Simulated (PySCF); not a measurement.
Peak assignment

Structure with atom numbers: `[F:1][C:2]([F:3])([F:4])[O:5][CH2:6][SiH3:7]` (H(Xn): hydrogen on atom n).

No solvent model, averaged over atoms made equivalent by symmetry, fast rotation or ring inversion, non-relativistic, one conformer. GFN2-xTB geometry; shielding tensors at PBE0/pcSseg-1 (GIAO); PySCF 2.14.0 with density-fitted response routines.

δ = σ(ref) − σ, references computed at the same level: TMS for ¹³C and ¹H.

**Question.** Assign these signals to the numbered atoms. ¹³C{¹H} NMR (computed): δ 131.6, 56.9.

**Answer.** 
```tsv
δ (ppm)	atoms	environment	reason
131.6	C2	CF3 carbon	4 electronegative neighbours deshield it
56.9	C6	sp3 CH2 bonded to O and Si	pulled downfield by the heteroatom
```

**Question.** Assign these signals to the numbered atoms. ¹H NMR (400 MHz, computed): δ 4.08 (m, 3H), 4.07 (m, 2H).

**Answer.** 
4.08 → H(Si7), hydrogen on a silicon bonded to C
4.07 → H(C6), hydrogen on an sp3 CH2 bonded to O and Si: its carbon carries O, an electronegative neighbour

H(Si7) and H(C6) lie closer than the usual error of such a calculation, so a measured spectrum could show them in the other order.

Splittings by ¹⁹F in the carbon and heteronuclear signals aren't shown, as no couplings were computed. Shifts are as computed. Against solution values, carbons near 30 ppm lie about +3 ppm off and those near 130 ppm about +5 ppm. Of 1309 compounds with measured shifts, 239 miss one by over three times the rms of a fit or turn the order of signals round; such compounds aren't used in these exercises. Multiplicities follow the n + 1 count of equivalent neighbours, as no J values were calculated; m marks all less simple cases, F and P coupling included.

Time and hardware: the PBE0/pcSseg-1 NMR shielding run behind this (12 atoms in its input) needed 30 s of wall time on one thread of Arm Neoverse N1, with a peak memory of 0.71 GiB. The host was shared with other jobs.
